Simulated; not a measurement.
Relaxation of hexafluorodisilane (intended: SMILES F[Si](F)(F)[Si](F)(F)F; torsions set: F1-Si2-Si5-F6 = 120 deg). Method: PBE0/def2-TZVP, restricted as run.

Input:
```yaml
crystal:
  periodic: [false, false, false]
  atoms:
    - { symbol: F, position_ang: [1.9077, -0.2944, -1.2256] }
    - { symbol: Si, position_ang: [1.1149, -0.0598, 0.1224] }
    - { symbol: F, position_ang: [1.7704, 1.2387, 0.7464] }
    - { symbol: F, position_ang: [1.6068, -1.2377, 1.057] }
    - { symbol: Si, position_ang: [-1.1141, 0.0644, -0.12] }
    - { symbol: F, position_ang: [-1.9252, -1.0323, 0.6815] }
    - { symbol: F, position_ang: [-1.7406, 1.4406, 0.3465] }
    - { symbol: F, position_ang: [-1.6201, -0.1198, -1.608] }
basis:
  gaussian: { orbitals: def2-TZVP }
hamiltonian:
  xc: pbe0
magnetization:
  spin_polarized: false
relax:
  f_tol: 0.004
  max_steps: 150
  escape_saddle: false
```

Output:

```
[...]
these checks for a lower state are left out or cut short: starts, cluster_reference, orbital_swaps, neighbouring_geometries, increment
integrals: 0.22 GiB planned
1472 factors; their error is unknown
mean field: 1.78 GiB planned
mean field -32053.53521952 eV, -1177.9456926508 hartree, gradient 1.2e-5 eV, S^2 0.000000; 0 other end points of the search recorded, 0 dependent functions left out
the calculation of the forces begins
reference -32053.53524377 eV, -1177.9456935419 hartree; 41, 41 occupied and 219, 219 virtual orbitals, 1472 factors
relax step  19: F+E_penalty+E_count = -32053.53521952 eV  Δ(F+E_penalty+E_count) = -3.049e-3 eV  max|allowed force component| = 8.388e-2 eV/Å  Δτ_max = 0.0223 Å  (27 SCF iters, accepted)
these checks for a lower state are left out or cut short: starts, cluster_reference, orbital_swaps, neighbouring_geometries, increment
integrals: 0.22 GiB planned
1472 factors; their error is unknown
mean field: 1.80 GiB planned
mean field -32053.53823803 eV, -1177.9458035790 hartree, gradient 1.7e-5 eV, S^2 0.000000; 0 other end points of the search recorded, 0 dependent functions left out
the calculation of the forces begins
reference -32053.53826235 eV, -1177.9458044729 hartree; 41, 41 occupied and 219, 219 virtual orbitals, 1472 factors
relax step  20: F+E_penalty+E_count = -32053.53823803 eV  Δ(F+E_penalty+E_count) = -3.019e-3 eV  max|allowed force component| = 6.583e-3 eV/Å  Δτ_max = 0.0597 Å  (27 SCF iters, accepted)
these checks for a lower state are left out or cut short: starts, cluster_reference, orbital_swaps, neighbouring_geometries, increment
integrals: 0.22 GiB planned
1472 factors; their error is unknown
mean field: 1.79 GiB planned
mean field -32053.53696588 eV, -1177.9457568283 hartree, gradient 1.2e-5 eV, S^2 0.000000; 0 other end points of the search recorded, 0 dependent functions left out
the calculation of the forces begins
reference -32053.53699029 eV, -1177.9457577253 hartree; 41, 41 occupied and 219, 219 virtual orbitals, 1472 factors
relax step  21: F+E_penalty+E_count = -32053.53696588 eV  Δ(F+E_penalty+E_count) = +1.272e-3 eV  max|allowed force component| = 2.569e-1 eV/Å  Δτ_max = 0.1342 Å  (32 SCF iters, rejected (line search))
these checks for a lower state are left out or cut short: starts, cluster_reference, orbital_swaps, neighbouring_geometries, increment
integrals: 0.22 GiB planned
1472 factors; their error is unknown
mean field: 1.78 GiB planned
mean field evaluation 160: about -32053.4076 eV, gradient 5.0e-2 eV
mean field -32053.53952596 eV, -1177.9458509096 hartree, gradient 1.4e-5 eV, S^2 0.000000; 0 other end points of the search recorded, 0 dependent functions left out
the calculation of the forces begins
reference -32053.53955032 eV, -1177.9458518049 hartree; 41, 41 occupied and 219, 219 virtual orbitals, 1472 factors
relax step  22: F+E_penalty+E_count = -32053.53952596 eV  Δ(F+E_penalty+E_count) = -1.288e-3 eV  max|allowed force component| = 3.225e-2 eV/Å  Δτ_max = 0.0476 Å  (28 SCF iters, accepted)
these checks for a lower state are left out or cut short: starts, cluster_reference, orbital_swaps, neighbouring_geometries, increment
integrals: 0.22 GiB planned
1472 factors; their error is unknown
mean field: 1.80 GiB planned
mean field -32053.54005646 eV, -1177.9458704051 hartree, gradient 1.2e-5 eV, S^2 0.000000; 0 other end points of the search recorded, 0 dependent functions left out
the calculation of the forces begins
reference -32053.54008088 eV, -1177.9458713027 hartree; 41, 41 occupied and 219, 219 virtual orbitals, 1472 factors
relax step  23: F+E_penalty+E_count = -32053.54005646 eV  Δ(F+E_penalty+E_count) = -5.305e-4 eV  max|allowed force component| = 1.348e-1 eV/Å  Δτ_max = 0.0990 Å  (26 SCF iters, accepted)
these checks for a lower state are left out or cut short: starts, cluster_reference, orbital_swaps, neighbouring_geometries, increment
integrals: 0.22 GiB planned
1472 factors; their error is unknown
mean field: 1.80 GiB planned
mean field -32053.54119098 eV, -1177.9459120978 hartree, gradient 1.3e-5 eV, S^2 0.000000; 0 other end points of the search recorded, 0 dependent functions left out
the calculation of the forces begins
reference -32053.54121541 eV, -1177.9459129956 hartree; 41, 41 occupied and 219, 219 virtual orbitals, 1472 factors
relax step  24: F+E_penalty+E_count = -32053.54119098 eV  Δ(F+E_penalty+E_count) = -1.135e-3 eV  max|allowed force component| = 2.328e-2 eV/Å  Δτ_max = 0.0231 Å  (27 SCF iters, accepted)
these checks for a lower state are left out or cut short: starts, cluster_reference, orbital_swaps, neighbouring_geometries, increment
integrals: 0.22 GiB planned
1472 factors; their error is unknown
mean field: 1.80 GiB planned
mean field -32053.54140602 eV, -1177.9459200005 hartree, gradient 1.2e-5 eV, S^2 0.000000; 0 other end points of the search recorded, 0 dependent functions left out
the calculation of the forces begins
reference -32053.54143046 eV, -1177.9459208986 hartree; 41, 41 occupied and 219, 219 virtual orbitals, 1472 factors
relax step  25: F+E_penalty+E_count = -32053.54140602 eV  Δ(F+E_penalty+E_count) = -2.150e-4 eV  max|allowed force component| = 1.932e-3 eV/Å  Δτ_max = 0.0157 Å  (27 SCF iters, accepted)
these checks for a lower state are left out or cut short: starts, cluster_reference, orbital_swaps, neighbouring_geometries, increment
integrals: 0.22 GiB planned
1472 factors; their error is unknown
mean field: 1.80 GiB planned
mean field evaluation 192: about -32053.5416 eV, gradient 1.3e-5 eV
mean field -32053.54156930 eV, -1177.9459260011 hartree, gradient 1.3e-5 eV, S^2 0.000000; 0 other end points of the search recorded, 0 dependent functions left out
the calculation of the forces begins
reference -32053.54159375 eV, -1177.9459268995 hartree; 41, 41 occupied and 219, 219 virtual orbitals, 1472 factors
relax step  26: F+E_penalty+E_count = -32053.54156930 eV  Δ(F+E_penalty+E_count) = -1.633e-4 eV  max|allowed force component| = 1.484e-2 eV/Å  Δτ_max = 0.0359 Å  (27 SCF iters, accepted)
these checks for a lower state are left out or cut short: starts, cluster_reference, orbital_swaps, neighbouring_geometries, increment
integrals: 0.22 GiB planned
1472 factors; their error is unknown
mean field: 1.80 GiB planned
mean field -32053.54159445 eV, -1177.9459269250 hartree, gradient 1.3e-5 eV, S^2 0.000000; 0 other end points of the search recorded, 0 dependent functions left out
the calculation of the forces begins
reference -32053.54161889 eV, -1177.9459278234 hartree; 41, 41 occupied and 219, 219 virtual orbitals, 1472 factors
relax step  27: F+E_penalty+E_count = -32053.54159445 eV  Δ(F+E_penalty+E_count) = -2.514e-5 eV  max|allowed force component| = 6.700e-3 eV/Å  Δτ_max = 0.0072 Å  (28 SCF iters, accepted)
these checks for a lower state are left out or cut short: starts, cluster_reference, orbital_swaps, neighbouring_geometries, increment
integrals: 0.22 GiB planned
1472 factors; their error is unknown
mean field: 1.80 GiB planned
mean field -32053.54159755 eV, -1177.9459270392 hartree, gradient 4.0e-5 eV, S^2 0.000000; 0 other end points of the search recorded, 0 dependent functions left out
the calculation of the forces begins
reference -32053.54162200 eV, -1177.9459279377 hartree; 41, 41 occupied and 219, 219 virtual orbitals, 1472 factors
relax step  28: F+E_penalty+E_count = -32053.54159755 eV  Δ(F+E_penalty+E_count) = -3.108e-6 eV  max|allowed force component| = 1.416e-3 eV/Å  Δτ_max = 0.0008 Å  (19 SCF iters, accepted)
integrals: 0.22 GiB planned
1472 factors; their error is unknown
mean field: 1.80 GiB planned
mean field -32053.54159755 eV, -1177.9459270392 hartree, gradient 4.0e-5 eV, S^2 0.000000; 1 other end points of the search recorded, 0 dependent functions left out
the calculation of the forces begins
reference -32053.54162200 eV, -1177.9459279377 hartree; 41, 41 occupied and 219, 219 virtual orbitals, 1472 factors
Total energy: -32053.54162200 eV, -1177.9459279377 hartree
Atom 0 at     1.887563     0.455604    -1.167457 Å, force    -0.000903     0.000487     0.000418 eV/Å
Atom 1 at     1.157473    -0.064051     0.126853 Å, force     0.001394    -0.000634    -0.000165 eV/Å
Atom 2 at     1.631653     0.811506     1.346216 Å, force    -0.000384     0.000017    -0.000401 eV/Å
Atom 3 at     1.606254    -1.551093     0.382926 Å, force    -0.000362    -0.000207     0.000393 eV/Å
Atom 4 at    -1.157519     0.064090    -0.126803 Å, force    -0.001416    -0.000552     0.000135 eV/Å
Atom 5 at    -1.887585    -0.455657     1.167483 Å, force     0.000942     0.000447     0.000115 eV/Å
Atom 6 at    -1.606323     1.551087    -0.383090 Å, force     0.000131    -0.000106    -0.000184 eV/Å
Atom 7 at    -1.631717    -0.811787    -1.345928 Å, force     0.000599     0.000548    -0.000311 eV/Å
Dipole moment:     0.000004     0.000166     0.000002 e Å
```

Vibrations at the relaxed geometry, end of the output:

```
Total energy: -32053.54162197 eV, -1177.9459279365 hartree
Atom 0 at     1.887563     0.455604    -1.167457 Å, force    -0.000936     0.000483     0.000466 eV/Å
Atom 1 at     1.157474    -0.064050     0.126853 Å, force     0.001394    -0.000631    -0.000156 eV/Å
Atom 2 at     1.631654     0.811506     1.346216 Å, force    -0.000379     0.000039    -0.000424 eV/Å
Atom 3 at     1.606254    -1.551092     0.382926 Å, force    -0.000340    -0.000259     0.000385 eV/Å
Atom 4 at    -1.157519     0.064090    -0.126803 Å, force    -0.001416    -0.000550     0.000132 eV/Å
Atom 5 at    -1.887585    -0.455657     1.167483 Å, force     0.000976     0.000451     0.000065 eV/Å
Atom 6 at    -1.606323     1.551087    -0.383090 Å, force     0.000106    -0.000054    -0.000176 eV/Å
Atom 7 at    -1.631717    -0.811787    -1.345928 Å, force     0.000594     0.000522    -0.000292 eV/Å
Dipole moment:     0.000004     0.000166     0.000002 e Å
Vibrations: 22.62 96.10 96.17 192.81 192.85 212.91 300.96 301.00 332.83 332.85 397.20 535.75 822.51 913.79 982.00 982.06 994.21 994.28 cm⁻¹, zero-point energy 0.539510 eV
```

Outcome: the intended bonds are there; minimum. Bonds are judged by distance (1.2 times the sum of covalent radii, 1.32 for bridging hydrogen, 1.5 where pieces are held stiffly; atoms across a flat four-ring of two O, N, S or halogen bridges, and doubly bridged s-block atoms, are not joined).
